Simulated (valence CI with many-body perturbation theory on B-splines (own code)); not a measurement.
**Which ion has this spectrum?**

A relativistic CI+MBPT calculation for an atom or ion with 16 electrons gives these levels (eV):

| J | Parity | E | g |
| --- | --- | --- | --- |
| 2 | even | 0.0 | 1.30 |
| 0 | even | 36.1 |  |
| 2 | odd | 426.1 | 1.03 |
| 3 | odd | 441.2 | 1.04 |
| 1 | odd | 442.9 | 1.04 |
| 0 | odd | 444.2 |  |
| 2 | even | 871.1 | 0.75 |
| 0 | even | 919.4 |  |
| 4 | odd | 1062.0 | 1.22 |
| 2 | odd | 1080.1 | 1.18 |
| 3 | odd | 1109.3 | 1.20 |
| 1 | odd | 1131.5 | 1.06 |
| 3 | even | 1518.6 | 1.05 |
| 2 | even | 1537.7 | 1.14 |

The energies are calculated, and their last digits are not significant.

Which is it?
A. Lv100+
B. Mc99+
C. Ts101+
D. Fl98+

A. Lv100+, ground level (3s^2 3p1/2^2 3p3/2^2) J=2.

Time and hardware: the run behind this took 7.2 min (wall time) on one thread of Intel Xeon at 2.3 GHz. The host was shared, so the time is rough.
